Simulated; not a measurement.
Two isomers of CH6BClSi: A = `BC([SiH3])Cl`, B = `B[SiH](C)Cl`.

Computed with an electronic-structure code on PBE0-D4/def2-TZVP structures; ΔE is electronic, products minus reactants. CBS: MP2 limit from def2 TZ/QZ plus the TZ coupled-cluster correction, frozen cores. DFT in def2-TZVPP. B3LYP here is the variant with VWN-RPA as its local correlation; programs differ in this.

A:

Z-matrix (Å, degrees):
```
C
Si 1 1.915
Cl 1 1.790 2 106.1
B 1 1.529 2 105.8 3 -125.0
H 1 1.094 2 104.3 3 114.2
H 2 1.483 1 109.6 3 67.4
H 2 1.481 1 107.3 3 -52.4
H 2 1.486 1 109.5 3 -172.0
H 4 1.193 1 121.9 2 101.5
H 4 1.198 1 117.5 2 -73.8
```

B:

```xyz
10

B     1.854   -0.074   -0.127
Si   -0.088   -0.385   -0.488
C    -1.322    0.216    0.769
Cl   -0.158    0.854   -2.168
H     2.697   -0.737   -0.653
H     2.200    0.869    0.522
H    -0.458   -1.750   -0.949
H    -1.099    1.242    1.069
H    -2.336    0.182    0.365
H    -1.289   -0.418    1.659
```

Question: Which is lower in electronic energy at CCSD(T)/CBS, and by how much? (An estimate is asked.)

Answer: Computed: B, by 32.0 kcal/mol.

Question: Give E(B) − E(A) in kcal/mol with MP2/def2-TZVPP, HF/def2-TZVPP, B3LYP, BLYP-D4, CCSD/def2-TZVPP, ωB97M-V, r2SCAN-D4. (Best estimate.)

Answer: The calculation gave: MP2/def2-TZVPP -31.6, HF/def2-TZVPP -34.1, B3LYP -31.8, BLYP-D4 -30.1, CCSD/def2-TZVPP -32.2, ωB97M-V -31.1, r2SCAN-D4 -32.5. None reverses the order clearly.

Question: Does the order hold for the free energy at 298.15 K (harmonic terms from PBE0-D4)? (Estimate.)

Answer: The calculation gave: Yes: G(B) − G(A) = -30.2 kcal/mol.

Largest T1 diagnostic: 0.011.

Leaving LDA and LC-ωPBE aside and taking each functional with its dispersion term where it has one, the values, not all of them listed here, spread over 4.0 kcal/mol, from B97M-V to BLYP-D4. LDA lies +2.4 kcal/mol from PBE without D4. In def2-TZVPP, CCSD(T) changes the Hartree–Fock value by +2.6 kcal/mol (the triples alone add +0.7 kcal/mol) and MP2 changes it by +2.5 kcal/mol.

Wall times of runs on species here (10 atoms): BLYP-D4/def2-TZVPP single point (2 runs), 3.1 to 4.9 s each; PBE0-D4/def2-TZVPP single point (2 runs), 4.1 to 7.5 s each; r2SCAN-D4/def2-TZVPP single point (2 runs), 6.5 to 9 s each; wB97M-V/def2-TZVPP single point (2 runs), 16 to 25 s each; PBE0-D4/def2-TZVP relaxation (2 runs), 69 to 86 s each; PBE0-D4/def2-TZVP vibrational analysis (2 runs), 2.7 to 4.4 min each. They ran on 2 threads of Arm Neoverse V2 or Intel Xeon Platinum 8259CL. The hosts were shared, and the program was a development build.
